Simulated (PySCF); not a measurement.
**Bond length, frequency and bond energy of BAt by level of theory**

State: ¹Σ⁺ (singlet), closed shell. Set-up: PySCF, scalar-relativistic core potentials, basis sets B aug-cc-pVDZ, At aug-cc-pVDZ-PP with ECP60. De refers to B + At in their high-spin ground configurations, without counterpoise correction. A positive dipole means B(−)At(+).

```json
{"Level": "RHF", "Re (Å)": "2.267", "ωe (cm⁻¹)": "520", "De (eV)": "1.86", "μ (D)": "0.78"}
{"Level": "RHF-MP2", "Re (Å)": "2.239", "ωe (cm⁻¹)": "542", "De (eV)": "3.23", "μ (D)": "n/a"}
{"Level": "RHF-SCS-MP2", "Re (Å)": "2.249", "ωe (cm⁻¹)": "533", "De (eV)": "3.07", "μ (D)": "n/a"}
{"Level": "RHF-CCSD", "Re (Å)": "2.259", "ωe (cm⁻¹)": "527", "De (eV)": "3.00", "μ (D)": "n/a"}
{"Level": "RHF-CCSD(T)", "Re (Å)": "2.260", "ωe (cm⁻¹)": "525", "De (eV)": "3.18", "μ (D)": "n/a"}
{"Level": "PBE", "Re (Å)": "2.256", "ωe (cm⁻¹)": "525", "De (eV)": "3.72", "μ (D)": "1.44"}
{"Level": "BLYP", "Re (Å)": "2.279", "ωe (cm⁻¹)": "502", "De (eV)": "3.43", "μ (D)": "1.29"}
{"Level": "r²SCAN", "Re (Å)": "2.254", "ωe (cm⁻¹)": "530", "De (eV)": "3.45", "μ (D)": "1.38"}
{"Level": "M06-L", "Re (Å)": "2.260", "ωe (cm⁻¹)": "521", "De (eV)": "3.53", "μ (D)": "1.56"}
{"Level": "PBE0", "Re (Å)": "2.240", "ωe (cm⁻¹)": "541", "De (eV)": "3.43", "μ (D)": "1.35"}
{"Level": "MN15", "Re (Å)": "2.235", "ωe (cm⁻¹)": "534", "De (eV)": "3.50", "μ (D)": "1.20"}
```

(1) Which functional lies closest to RHF-CCSD(T) in De, which farthest, and by how much do they differ from it?

(2) What does a quarter of exact exchange do here, going from PBE to PBE0?

(3) What does the step from GGA to meta-GGA do here, going from PBE to r²SCAN?

Correlated steps freeze 5 core orbitals. Correlated levels converge slowly with the basis: in double zeta they bind strong bonds too weakly, by up to about 1 eV, and carry superposition errors of some tenths. Spin–orbit coupling is left out, which matters for elements this heavy, above all for dissociation energies. Where the molecule has an RHF reference, its open-shell atoms are computed with UHF.

Results:

(1) Closest is BLYP (+1.9 pm in Re, -4.4 % in ωe, +0.25 eV in De against RHF-CCSD(T) in the same basis), farthest PBE (-0.4 pm in Re, +0.0 % in ωe, +0.54 eV in De). CCSD(T) converges more slowly with the basis than the functionals do and binds too weakly in this one, so the order can change at the basis-set limit.

(2) PBE0 less PBE: -1.6 pm in Re, +3.0 % in ωe, -0.29 eV in De. Exact exchange removes part of the self-interaction that spreads semilocal densities, and in most molecules shortens and stiffens the bond and lowers De.

(3) r²SCAN less PBE: -0.2 pm in Re, +1.0 % in ωe, -0.27 eV in De.
